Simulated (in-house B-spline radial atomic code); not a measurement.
Successive ionisation energies of berkelium; each step leads to the configuration of the next row (after the last: [He] 2s2 2p4). Dirac energy differences include first-order Breit, QED and recoil terms. NIST's values go from ground level to ground level; the uncertainty of those that are theory runs from under 0.1 % in few-electron ions to several per cent in heavy many-electron ones. Computed with a radial B-spline atomic code at the basis-set limit: Dirac-Hartree-Fock, average of the configuration, finite nuclei.

| ion | configuration | ionisation energy (eV) | tabulated value (eV) | tabulated kind | computed minus tabulated (eV) | highest orbital | largest mean radius (bohr) |
| --- | --- | --- | --- | --- | --- | --- | --- |
| Bk81+ | [Ne] 3s2 3p4 | 11828.6 | 11380 | tabulated theory | 449 | 3p3/2 | 0.13488 |
| Bk82+ | [Ne] 3s2 3p3 | 12009.5 | 11550 | tabulated theory | 459 | 3p3/2 | 0.13435 |
| Bk83+ | [Ne] 3s2 3p2 | 12191.4 | 13090 | tabulated theory | -899 | 3p3/2 | 0.13382 |
| Bk84+ | [Ne] 3s2 3p1 | 12374.3 | 13300 | tabulated theory | -926 | 3p3/2 | 0.1333 |
| Bk85+ | [Ne] 3s2 | ? | ? | tabulated theory | ? | ? | ? |
| Bk86+ | [Ne] 3s1 | 13909.2 | 13910 | tabulated theory | -1 | 3s1/2 | 0.126 |
| Bk87+ | [He] 2s2 2p6 | ? | ? | tabulated theory | ? | ? | ? |
| Bk88+ | [He] 2s2 2p5 | 30574.6 | 28800 | tabulated theory | 1775 | 2p3/2 | 0.051382 |

Question: Fill in the row of Bk85+.

Answer: ionisation energy (eV): 13715.3; tabulated value (eV): 13720; computed minus tabulated (eV): -5; highest orbital: 3s1/2; largest mean radius (bohr): 0.12642.

Question: Fill in the row of Bk87+.

Answer: ionisation energy (eV): 30078.0; tabulated value (eV): 28380; computed minus tabulated (eV): 1698; highest orbital: 2p3/2; largest mean radius (bohr): 0.051656.

Question: Where is the largest jump?

Answer: From Bk86+ to Bk87+, by a factor of 2.16 (13909 to 30078 eV); the highest orbital goes from 3s1/2 to 2p3/2.

Where a p, d or f electron is removed, the computed value is a mean over both j, so it misses the tabulated one by a part of the spin-orbit splitting; averaging over terms and missing correlation add to the gap, relatively most at low charge.

Timing: 9 timed runs behind this took 0.18 to 0.42 s of wall time each (median 0.37 s), on one thread (processor not recorded).
